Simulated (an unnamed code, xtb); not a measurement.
## Relative energy of two structures of CH3Cl2Si+

We compare I, a singlet given by its coordinates, with II, `Cl[CH+][SiH2]Cl`, a singlet. Both are isolated ions in the gas phase, relaxed with r2SCAN-D4/def2-SVP; the shapes shown needn't be the lowest conformers.

I (Å):

```xyz
7

C     0.2105    0.4433    0.9261
Cl   -1.4339    3.0088   -0.3601
Cl    0.8933    0.3873   -0.8584
Si    0.2413    2.1813    0.3234
H     0.9936    0.0529    1.5903
H    -0.7273   -0.1284    0.9363
H     1.4119    3.0406    0.5470
```

Close contacts (Å): C1–Cl3 1.91, C1–Si4 1.84, Cl2–Si4 1.99, Cl3–Si4 2.25, C1–H5 1.10, C1–H6 1.10, Si4–H7 1.47.

II (Å):

```xyz
7

C    -0.4753    0.6059    0.6307
Cl   -0.4718   -0.3411    1.9693
Cl    1.7416    0.6949   -0.6828
Si    0.6425    2.1245    0.3697
H    -1.0791    0.2064   -0.2042
H     1.3011    2.5533    1.6170
H     0.0122    3.1222   -0.5157
```

Problem. Which of the two would you expect CCSD(T)/def2-TZVP electronic energies to favour?

Solution. Structure I; the calculation gives E(II) − E(I) = +1.678 eV.

Level by level:

```json
{"level": "r2SCAN-D4/def2-SVP", "geometry": "r2SCAN-D4/def2-SVP", "E(II) − E(I) (eV)": "+1.515", "departure from the last row (eV)": "−0.163", "job, with rough time for the two": "optimisation, 58 s"}
{"level": "HF/def2-TZVP", "geometry": "r2SCAN-D4/def2-SVP", "E(II) − E(I) (eV)": "+1.545", "departure from the last row (eV)": "−0.133", "job, with rough time for the two": "part of the CCSD(T) run"}
{"level": "MP2/def2-TZVP", "geometry": "r2SCAN-D4/def2-SVP", "E(II) − E(I) (eV)": "+1.857", "departure from the last row (eV)": "+0.179", "job, with rough time for the two": "part of the CCSD(T) run"}
{"level": "CCSD(T)/def2-TZVP", "geometry": "r2SCAN-D4/def2-SVP", "E(II) − E(I) (eV)": "+1.678", "departure from the last row (eV)": "", "job, with rough time for the two": "single point, 49 s"}
```

The levels shown agree on the order. The largest departure from CCSD(T)/def2-TZVP is that of MP2/def2-TZVP, 0.179 eV. Levels run at GFN2-xTB geometries aren't shown.

With harmonic frequencies from r2SCAN-D4/def2-SVP (ideal gas, rigid rotor, one conformer each, 298.15 K, 1 atm): on the last row, ΔE + ΔZPE = +1.590, ΔH = +1.597, ΔG = +1.572 eV.

The T1 diagnostic of structure II is large, so the coupled-cluster value is less sure. The correlated steps freeze 16 core orbitals. Codes used: unnamed code; the last row on 2 threads of Intel(R) Xeon(R) Platinum 8488C (Sapphire Rapids) on a shared host.
